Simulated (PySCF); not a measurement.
B2(mu-H)2(H)4 (B₂H₆), SMILES B.B (of the two monomers; the molecule is their bridged dimer), neutral, multiplicity 1.

Geometry optimised at B3LYP-D3(BJ)/def2-TZVP. The isomer is the one that the SMILES or the coordinates give; other isomers of the formula were not compared.

The numbers are results of TDDFT-PBE/def2-TZVPD in PySCF, not measurements.

Vertical excitations. Isolated molecule, no solvent. State labels are in the subgroup D2h.

Estimate the UV-visible absorptions. (Estimate from the structure and the level; the computed values follow.)


```csv
state,symmetry,energy (eV),λ (nm),f,main pairs
S1,B1g,5.99,207,0.000,HOMO→LUMO 100 %
S2,B2g,7.27,170,0.000,HOMO−1→LUMO 100 %
S3,Au,7.56,164,0.000,HOMO−2→LUMO 100 %
S4,B3g,7.64,162,0.000,HOMO→LUMO+1 100 %
S5,B2u,8.35,148,0.049,HOMO→LUMO+2 100 %
S6,B3g,8.65,143,0.000,HOMO→LUMO+3 99 %
S7,Ag,8.92,139,0.000,HOMO−1→LUMO+1 99 %
S8,B2u,9.24,134,0.050,HOMO−2→LUMO+1 99 %
S9,Au,9.24,134,0.000,HOMO→LUMO+5 100 %
S10,B1u,9.25,134,0.153,HOMO→LUMO+4 88 %
T1,B1g,5.52,225,0,HOMO→LUMO 100 %
T2,B2g,6.66,186,0,HOMO−1→LUMO 99 %
T3,Au,7.08,175,0,HOMO−2→LUMO 99 %
T4,B3g,7.52,165,0,HOMO→LUMO+1 100 %
```
Triplets are in the Tamm–Dancoff approximation, which puts them higher than full response would, so one can lie above its singlet here.
